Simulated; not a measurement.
Ga(SeMe2)H3 (C₂H₉GaSe), 13 atoms. Hardware: 2 threads of AMD EPYC 7R13 on a shared host.

Correlated methods freeze 20 core orbitals; core or outer-core shells of Ga, Se are correlated, in sets that lack core-valence functions.

**Question.** How many basis functions does each of these runs have, and roughly what does it cost? LC-ωPBE/def2-TZVP, charge 1 doublet at the geometry of the charge 0 singlet, energy, from earlier orbitals; PBE0-D4/def2-SVP, charge 0 singlet, energy, from earlier orbitals; r2SCAN-D4/def2-TZVP, charge 0 singlet, energy and forces, from earlier orbitals; RPA@PBE/def2-TZVP, charge 0 singlet, energy, from earlier orbitals; PBE0-D4/def2-TZVP, charge 0 triplet at the geometry of the charge 0 singlet, energy; PBE0-D4/def2-TZVP, charge 1 doublet at the geometry of the charge 0 singlet, energy; PBE-D4/def2-TZVP, charge 0 triplet at the geometry of the charge 0 singlet, energy, from earlier orbitals; LC-ωPBE/def2-TZVPD, charge -1 doublet at the geometry of the charge 0 singlet, energy, from earlier orbitals; PBE-D4/def2-TZVPD, charge 0 singlet, energy, from earlier orbitals; PBE-D4/def2-TZVP, charge 0 singlet, energy, from earlier orbitals; B3LYP-D4/def2-TZVP, charge 0 singlet, energy, from earlier orbitals; PBE-D4/def2-SVP, charge 0 singlet, energy, from earlier orbitals.

**Answer.** Other jobs shared the machine, so times can vary by a factor of up to 3. A dash marks memory too small to be measured apart from the calling script's.

| run | functions | fitting or Cholesky vectors | wall time | peak host memory (GiB) |
| --- | --- | --- | --- | --- |
| PBE-D4/def2-SVP, charge 0 singlet, energy, from earlier orbitals | 137 | 1539 | 2.5 s | – |
| PBE-D4/def2-TZVP, charge 0 singlet, energy, from earlier orbitals | 212 | 1511 | 3.6 s | – |
| PBE0-D4/def2-SVP, charge 0 singlet, energy, from earlier orbitals | 137 | 1392 | 4.3 s | – |
| PBE-D4/def2-TZVPD, charge 0 singlet, energy, from earlier orbitals | 266 | 1606 | 7.5 s | – |
| RPA@PBE/def2-TZVP, charge 0 singlet, energy, from earlier orbitals | 212 | 1493 | 7.5 s | – |
| PBE-D4/def2-TZVP, charge 0 triplet at the geometry of the charge 0 singlet, energy, from earlier orbitals | 212 | 1511 | 8 s | – |
| r2SCAN-D4/def2-TZVP, charge 0 singlet, energy and forces, from earlier orbitals | 212 | 1511 | 8.5 s | – |
| B3LYP-D4/def2-TZVP, charge 0 singlet, energy, from earlier orbitals | 212 | 1568 | 9.5 s | 0.74 |
| LC-ωPBE/def2-TZVP, charge 1 doublet at the geometry of the charge 0 singlet, energy, from earlier orbitals | 212 | 1511 | 16 s | 0.65 |
| PBE0-D4/def2-TZVP, charge 0 triplet at the geometry of the charge 0 singlet, energy | 212 | 1581 | 16 s | 0.98 |
| PBE0-D4/def2-TZVP, charge 1 doublet at the geometry of the charge 0 singlet, energy | 212 | 1581 | 23 s | 1.1 |
| LC-ωPBE/def2-TZVPD, charge -1 doublet at the geometry of the charge 0 singlet, energy, from earlier orbitals | 266 | 1606 | 50 s | 1.8 |
